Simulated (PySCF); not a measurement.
**Static response to an electric field**

SnMeEt3, C₇H₁₈Sn.
Structure used (PBE0-D3(BJ)/def2-SVP), in Å, numbered top down from 1:
```
atom  x, y, z in Å
Sn1   -0.0131    0.0030   -0.0232
C2    -0.1109   -0.0139    2.1356
H3     0.3692   -0.9184    2.5369
H4    -1.1579    0.0019    2.4718
H5     0.4012    0.8665    2.5509
C6     2.0682   -0.0672   -0.6303
C7     2.8260   -1.2611   -0.0641
H8     2.5350    0.8799   -0.3128
H9     2.0939   -0.0696   -1.7323
H10    3.8813   -1.2729   -0.3855
H11    2.8259   -1.2603    1.0380
H12    2.3830   -2.2182   -0.3843
C13   -0.9334    1.8310   -0.7433
C14   -0.2970    3.0912   -0.1709
H15   -2.0059    1.7834   -0.4925
H16   -0.8731    1.8247   -1.8440
H17   -0.7970    4.0074   -0.5283
H18   -0.3414    3.1100    0.9301
H19    0.7657    3.1759   -0.4506
C20   -1.0709   -1.7263   -0.7951
C21   -2.4998   -1.8467   -0.2818
H22   -0.4818   -2.6201   -0.5312
H23   -1.0516   -1.6582   -1.8953
H24   -3.0145   -2.7318   -0.6928
H25   -2.5338   -1.9362    0.8162
H26   -3.1085   -0.9681   -0.5512
```

Level: CAM-B3LYP/def2-SVPD (PySCF), static field, nuclei fixed, core orbitals frozen in the response. The polarisability tensor in these axes (au):

```
x   132.27   0.18   0.58
y     0.18 132.61   0.14
z     0.58   0.14 116.94
```

Give the principal values, the mean and the anisotropy Δα = √{½[(α1 − α2)² + (α2 − α3)² + (α1 − α3)²]}.

Principal values 116.92, 132.21 and 132.70 au; mean 127.28 au = 18.86 Å³ = 20.98 × 10⁻⁴⁰ C²·m²/J; Δα = 15.54 au (12 % of the mean).

What is the dipole moment, and where does it point?

(0.00, 0.00, -0.26) D, 0.26 D in size, pointing from the negative to the positive side. Measured along this direction, the outermost atoms are H5, H3 and H4 at the negative end and H23 and H16 at the positive end.

What would n − 1 = 2πNα be for an ideal gas of these molecules at 400 K and 1 atm, electronic part alone?

N = p/kT = 1.8347 × 10¹⁹ cm⁻³, so n − 1 = 2π × N × 18.86 × 10⁻²⁴ cm³ = 2174 × 10⁻⁶ at long wavelengths, for an ideal gas.

Molar refractivity from α?

Lorentz–Lorenz: R = (4π/3)N_A α = 2.5225 cm³/(mol·Å³) × 18.86 Å³ = 47.6 cm³/mol, in the limit of long wavelengths.

Sum over states: ᾱ = Σ f/ω², ω in Eh. What share falls to these 10 lowest TDDFT singlets (eV, f)? 6.63, 0.0448; 6.63, 0.0455; 6.92, 0.0916; 7.25, 0.0149; 7.26, 0.0098; 7.27, 0.0091; 7.35, 0.0010; 7.45, 0.0297; 7.46, 0.0301; 7.78, 0.0016.

They add up to 4.25 au, 3.3 % of the 127.28 au; the largest single term is 1.42 au, from the state at 6.92 eV. Terms in order: 0.76, 0.77, 1.42, 0.21, 0.14, 0.13, 0.01, 0.40, 0.40, 0.02 au. Higher excitations give the rest. The strengths listed sum to 0.278.

What depolarisation ratio follows for Rayleigh scattering of linearly polarised light, taking the static tensor?

ρ = 3Δα²/(45ᾱ² + 4Δα²) = 724.2/(728957 + 965.6) = 0.000992.

Geometry: PBE0-D3(BJ)/def2-SVP, one conformer, isolated molecule. Atoms past krypton carry effective core potentials; spin–orbit coupling is left out.

Cost: the TDDFT CAM-B3LYP/def2-SVPD run behind this (26 atoms in its input) took 6.3 min of wall time on one thread of Intel Xeon at 2.5 GHz, with a peak memory of 2 GiB. The host was shared, so the time is rough.
